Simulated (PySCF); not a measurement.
FNa, charge -1, doublet, at the geometry of the source list (a state made from the parent by changing its charge; the spin is typed, not shown lowest); LC-WPBE/6-31G, TDA in PySCF.

Starting point, a job that works:

The PySCF input:
```python
from pyscf import gto, scf, dft, tdscf

mol = gto.M(
    atom='''
Na   -0.44770000   -0.40690000   -0.63410000
F     0.44770000    0.40690000    0.63410000
''',
    basis='6-31g',
    charge=-1,
    spin=1,
    verbose=4,
)

mf = dft.UKS(mol)
mf.xc = 'lc_wpbe'
mf.kernel()
td = mf.TDA()
td.nstates = 5
td.kernel()
td.analyze()
```

It converges to -262.01169 Eh.

Edit:
```diff
 td.nstates = 5
+td.analyze()
 td.kernel()
-td.analyze()
```

What does the program do after this edit?

td.analyze() was called ahead of td.kernel(). The run stops with an error: `TypeError: unsupported operand type(s) for *: 'NoneType' and 'float'`.

Edit:
```diff
 td = mf.TDA()
-td.nstates = 5
+td.nstate = 5
 td.kernel()
```

Predict the outcome of the edited job.

td.nstate is no attribute, so the default of three states ran. The run ends without an error and gives excitation energies of 1.58, 1.58, 2.83 eV, where the correct input gives 1.58, 1.58, 2.83, 4.28, 4.53 eV.

Edit:
```diff
 mf.kernel()
-td = mf.TDA()
+td = mf.TDDFT_TDA()
 td.nstates = 5
```

What does the program do after this edit?

The class name is misspelt. The run stops with an error: `AttributeError: 'UKS' object has no attribute 'TDDFT_TDA'`.
